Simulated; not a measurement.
Polarisability of the polonium ion Po6+, [Xe] 4f14 5d10, at imaginary frequency. Calculated with a radial shooting solver on a logarithmic mesh with Libxc functionals: non-relativistic Kohn-Sham, LB94 model potential, spin-polarised, spherical densities, point nucleus; relativity is left out, which matters for an element this heavy. Response by self-consistent Sternheimer equations with the Hartree and adiabatic LDA kernel.

w (hartree)  alpha1(iw) (bohr^3)  alpha2(iw) (bohr^5)
0.00266                    2.154                3.934
0.0143                     2.154                3.934
0.0360                     2.153                3.933
0.0697                     2.152                3.929
0.118                      2.149                3.919
0.186                      2.141                3.897
0.280                      2.125                3.851
0.413                      2.092                3.762
0.605                      2.027                3.597
0.892                      1.901                3.314
1.35                       1.667                2.877
2.12                       1.284                2.267
3.59                      0.7815                1.487
6.94                      0.3324               0.6675
17.5                     0.08751               0.1462

Static values: alpha1 = 2.154 bohr^3 (0.3192 angstrom^3; uncoupled 3.300), alpha2 = 3.934 bohr^5, alpha3 = 10.83 bohr^7.

Run time: the run behind this needed 1.2 s on one thread (processor not recorded).
